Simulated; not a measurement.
Computed with an electronic-structure code on PBE0-D4/def2-TZVP structures; ΔE is electronic, products minus reactants. CBS: MP2 limit from def2 TZ/QZ plus the TZ coupled-cluster correction, frozen cores. DFT in def2-TZVPP. B3LYP here is the variant with VWN-RPA as its local correlation; programs differ in this. Each species was taken in one conformer, which may not be the lowest.

Consider the substitution at a C–Si bond: `C[SiH2][B]([AlH2])[SiH3]` + `N=C1O[SiH]1O` → `CO[SiH]1OC1=N` + `[AlH2][B]([SiH3])[SiH3]`.

| level | ΔE (kcal/mol) | difference from CCSD(T)/CBS |
| --- | --- | --- |
| PBE-D4 | 21.4 | -0.6 |
| PBE0-D4 | 21.7 | -0.3 |
| r2SCAN | 21.7 | -0.3 |
| PBE0 | 21.5 | -0.5 |
| B3LYP | 19.6 | -2.4 |
| HF/def2-TZVPP | 17.8 | -4.2 |
| HF/def2-QZVPP | 17.7 | -4.3 |
| SCS-MP2/def2-QZVPP | 21.6 | -0.4 |
| MP2/CBS(def2) | 23.9 | 1.9 |
| CCSD/CBS(def2) | 21.7 | -0.3 |
| CCSD(T)/CBS | 22.0 | 0 |

Largest T1 diagnostic among the species: 0.016.

In def2-TZVPP, CCSD(T) changes the Hartree–Fock value by +3.3 kcal/mol (the triples alone add +0.3 kcal/mol) and MP2 changes it by +5.2 kcal/mol.

CCSD(T)/CBS has its own doubt, a few kJ/mol and more with outer-core shells, so smaller differences from it don't rank the levels.

Wall-clock times of runs on species here (8 to 15 atoms): PBE-D4/def2-TZVPP single point (4 runs), 2.5 to 3.9 s each; CCSD(T)/def2-TZVPP single point (4 runs), 46 s to 19 min each. They ran on 2 to 4 threads of various Arm Neoverse and Intel Xeon processors. The hosts were shared with other jobs. The program was a development build.
